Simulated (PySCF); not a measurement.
Delta-SCF ions had no search for a lower state. Excitations are Tamm–Dancoff values on a coarser integration grid. The basis has no diffuse functions, so Rydberg states are missing or too high.

Cartesian coordinates (Å):
```xyz
19

O     -0.9889     2.0834    -0.1064
C     -1.0126     0.8961     0.6631
C     -0.0946    -0.1556     0.0283
C     -0.1151    -1.4156     0.9055
C     -0.5788    -0.4879    -1.3915
C      1.3323     0.4122    -0.0280
O      2.2011    -0.5632    -0.5728
H     -1.6022     2.7161     0.2854
H     -2.0366     0.4746     0.7238
H     -0.6769     1.0881     1.7035
H     -1.1266    -1.8505     0.9502
H      0.5704    -2.1713     0.4979
H      0.2060    -1.1906     1.9364
H      0.1260    -1.1739    -1.8816
H     -0.6584     0.4278    -1.9952
H     -1.5715    -0.9660    -1.3628
H      1.6430     0.6943     1.0004
H      1.3219     1.3361    -0.6335
H      3.0613    -0.1543    -0.7228
```
Charge 0, spin multiplicity 1.

Task: Predict the total energy, LUMO, HOMO–LUMO gap, T1 excitation (TDA), dipole moment, HOMO, vertical ionisation energy (Delta-SCF) and S1 excitation (TDA) from CAM-B3LYP-D3(BJ)/def2-TZVP // B3LYP-D3(BJ)/def2-SVP in PySCF.

Result: 
The total energy is -9474.43 eV and the LUMO comes out as 1.71 eV. The HOMO–LUMO gap comes out as 10.84 eV. The T1 excitation (TDA) comes out as 6.71 eV. The dipole moment is 1.97 D, the HOMO is -9.13 eV and the vertical ionisation energy (Delta-SCF) is 10.08 eV. The S1 excitation (TDA) is 7.12 eV.
